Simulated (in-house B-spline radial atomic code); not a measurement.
## Excitations of Mc IV (Mc3+) by several methods

Full response, energies in eV; labels give the largest channel, * marks a mixed state, a dash one above the method's threshold, and an imaginary frequency an unstable closed-shell reference. Computed with a B-spline radial code for spherical atoms: linear response of the closed shell [Rn] 5f14 6d10 7s2 with each method's own kernel (bare exchange for TDHF, static screening on G0W0 levels for BSE, the adiabatic kernel for functionals); scalar-relativistic (spin-free one-electron X2C), finite nucleus, no spin-orbit coupling, no double excitations, S, P, D and F terms only; shells from n = 5 respond. Only terms of natural parity with L up to 3 were computed.

The configuration is carried over from the isoelectronic series.

Spin-orbit coupling is strong here, so these LS terms don't match observed levels.

```json
{"method": "TDHF", "7s → 7p 3P": "14.685", "7s → 7p 1P": "17.628", "6d → 7p 3P": "21.289", "α (bohr³)": "9.751"}
{"method": "BSE on G0W0@HF", "7s → 7p 3P": "16.164", "7s → 7p 1P": "18.607", "6d → 7p 3P": "21.733", "α (bohr³)": "9.025"}
{"method": "LDA VWN5", "7s → 7p 3P": "16.206", "7s → 7p 1P": "17.959", "6d → 7p 3P": "20.731", "α (bohr³)": "9.254"}
{"method": "PBE", "7s → 7p 3P": "15.996", "7s → 7p 1P": "17.912", "6d → 7p 3P": "20.663", "α (bohr³)": "9.326"}
{"method": "PBE0", "7s → 7p 3P": "?", "7s → 7p 1P": "?", "6d → 7p 3P": "?", "α (bohr³)": "?"}
{"method": "B3LYP (VWN-RPA)", "7s → 7p 3P": "15.820", "7s → 7p 1P": "17.800", "6d → 7p 3P": "20.666", "α (bohr³)": "9.371"}
{"method": "CAM-B3LYP", "7s → 7p 3P": "15.629", "7s → 7p 1P": "17.614", "6d → 7p 3P": "20.481", "α (bohr³)": "9.428"}
{"method": "LC-wPBE", "7s → 7p 3P": "15.504", "7s → 7p 1P": "17.598", "6d → 7p 3P": "20.489", "α (bohr³)": "9.5"}
{"method": "wB97X", "7s → 7p 3P": "16.145", "7s → 7p 1P": "17.683", "6d → 7p 3P": "20.882", "α (bohr³)": "9.491"}
{"method": "HSE06", "7s → 7p 3P": "15.839", "7s → 7p 1P": "17.924", "6d → 7p 3P": "20.956", "α (bohr³)": "9.392"}
{"method": "BHandHLYP", "7s → 7p 3P": "15.546", "7s → 7p 1P": "17.775", "6d → 7p 3P": "20.945", "α (bohr³)": "9.465"}
{"method": "BLYP", "7s → 7p 3P": "15.871", "7s → 7p 1P": "17.730", "6d → 7p 3P": "20.348", "α (bohr³)": "9.339"}
{"method": "PBEsol", "7s → 7p 3P": "16.053", "7s → 7p 1P": "17.996", "6d → 7p 3P": "20.754", "α (bohr³)": "9.302"}
{"method": "BP86", "7s → 7p 3P": "?", "7s → 7p 1P": "?", "6d → 7p 3P": "?", "α (bohr³)": "?"}
{"method": "LDA exchange-only", "7s → 7p 3P": "15.548", "7s → 7p 1P": "17.665", "6d → 7p 3P": "20.113", "α (bohr³)": "9.406"}
{"method": "B97-1", "7s → 7p 3P": "16.290", "7s → 7p 1P": "17.969", "6d → 7p 3P": "21.021", "α (bohr³)": "9.363"}
{"method": "RPBE", "7s → 7p 3P": "15.959", "7s → 7p 1P": "17.901", "6d → 7p 3P": "20.654", "α (bohr³)": "9.347"}
{"method": "OLYP", "7s → 7p 3P": "15.932", "7s → 7p 1P": "17.980", "6d → 7p 3P": "20.810", "α (bohr³)": "9.248"}
```

(1) What does PBE0 give?

(2) What does BP86 give?

## Answers

(1) 7s → 7p 3P: 15.848; 7s → 7p 1P: 17.966; 6d → 7p 3P: 21.002; α: 9.384 (eV, bohr³).

(2) 7s → 7p 3P: 16.074; 7s → 7p 1P: 17.994; 6d → 7p 3P: 20.774; α: 9.324 (eV, bohr³).

Cost: 12 timed runs behind this took 5.1 to 10 s of wall time each (median 7.7 s), on one thread of Arm Neoverse N1. The hosts were shared with other jobs.
